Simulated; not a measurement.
A set of 12 reactions (hydrogenolysis), with CCSD(T)/CBS values in kJ/mol:

```json
{"reaction": "`B[NH][GaH][CH3]` + H₂ → `B[NH][GaH2]` + CH₄", "ΔE": "-26.5"}
{"reaction": "`OCBCF` + H₂ → `CBCF` + H₂O", "ΔE": "-132.5"}
{"reaction": "`FC(F)O[C@@H](F)[C@H](F)C(F)F` + H₂ → `FCC(F)C(F)F` + `OC(F)F`", "ΔE": "-79.9"}
{"reaction": "`FCC#[C][GaH2]` + H₂ → `C#[C][GaH2]` + `CF`", "ΔE": "-43.1"}
{"reaction": "`C=N[SiH](C)O` + H₂ → `C=N[SiH2]C` + H₂O", "ΔE": "86.5"}
{"reaction": "`CC(Cl)OBF` + H₂ → `CCOBF` + HCl", "ΔE": "-67.0"}
{"reaction": "`C[Si](C)(F)P` + H₂ → `C[SiH](F)P` + CH₄", "ΔE": "-14.7"}
{"reaction": "`C[N]([GaH2])CF` + H₂ → `C[N](C)[GaH2]` + H–F", "ΔE": "-72.7"}
{"reaction": "`C[Si](C)(F)P` + H₂ → `C[SiH](C)P` + H–F", "ΔE": "124.0"}
{"reaction": "`C[Se]CF` + H₂ → `C[Se]C` + H–F", "ΔE": "-111.1"}
{"reaction": "`[BH2][GeH]([CH3])[SiH3]` + H₂ → `[BH2][GeH2][CH3]` + SiH₄", "ΔE": "4.5"}
{"reaction": "`OCBCF` + H₂ → `BCO` + `CF`", "ΔE": "-21.9"}
```

Computed with an electronic-structure code on PBE0-D4/def2-TZVP structures; ΔE is electronic, products minus reactants. CCSD(T)/CBS adds triple-zeta CCSD(T) − MP2 to the extrapolated MP2 energy (def2 sets, frozen cores). This one scheme is used for every species. DFT in def2-TZVPP. For Ga, Ge, Se outer-core shells are correlated without core-valence functions, which leaves a few kJ/mol of doubt a bond. Scalar relativity is left out up to krypton. One conformer a species, not always the lowest. Close contacts that the SMILES don't draw, and that count in the energies: B···O 1.70 Å in `OCBCF`; O···B 1.68 Å in `BCO`.

Give the mean, mean absolute and largest difference (level minus CCSD(T)/CBS, kJ/mol) for: LDA (SPW92), r2SCANh-D4, ωB97M-V, revPBE, r2SCANh, BHLYP, CAM-B3LYP, HF/def2-SVP, CCSD(T)/def2-SVP, HF/def2-TZVPP, CCSD(T)/def2-TZVPP, MP2/def2-QZVPP, SCS-MP2/def2-QZVPP, CCSD/CBS(def2). (Estimate.)

The calculation gave: 
```tsv
level	mean	mean absolute	largest
LDA (SPW92)	9.4	10.2	25.2
r2SCANh-D4	5.3	6.2	12.5
ωB97M-V	3.1	5.0	12.0
revPBE	-1.2	8.2	15.1
r2SCANh	3.9	5.2	12.2
BHLYP	-7.9	10.7	-20.7
CAM-B3LYP	-2.9	8.3	-18.0
HF/def2-SVP	-18.3	21.0	-43.0
CCSD(T)/def2-SVP	-1.3	11.5	22.5
HF/def2-TZVPP	-16.8	18.1	-38.1
CCSD(T)/def2-TZVPP	-0.1	2.7	6.7
MP2/def2-QZVPP	2.0	3.5	5.7
SCS-MP2/def2-QZVPP	-1.2	2.4	-7.1
CCSD/CBS(def2)	-4.3	4.3	-8.3
```

The largest T1 diagnostic in the set is 0.015, for `C[N](C)[GaH2]` (customary mark 0.02).

CCSD(T)/CBS is a level of theory with its own doubt, and the functionals carry their triple-zeta basis error, so these figures describe this set and don't rank the functionals.

Wall-clock times of runs on species here (2 to 15 atoms): CCSD(T)/def2-QZVPP single point (7 runs), 0.15 to 16 s each on 2 threads; r2SCANh-D4/def2-TZVPP single point (30 runs), 0.2 to 8 s each on 2 to 4 threads, plus one NVIDIA H100 GPU for one of the runs; MP2/def2-QZVPP single point (22 runs), 4.2 to 37 s each on 2 to 4 threads, plus one NVIDIA H100 GPU for one of the runs; PBE0-D4/def2-TZVP vibrational analysis (30 runs), 0.15 s to 3.8 min each on 2 to 4 threads, plus one NVIDIA H100 GPU for one of the runs. They ran on various AMD EPYC, Arm Neoverse and Intel Xeon processors (where recorded). Some hosts and some GPUs were shared, so the times are rough. The program was a development build.
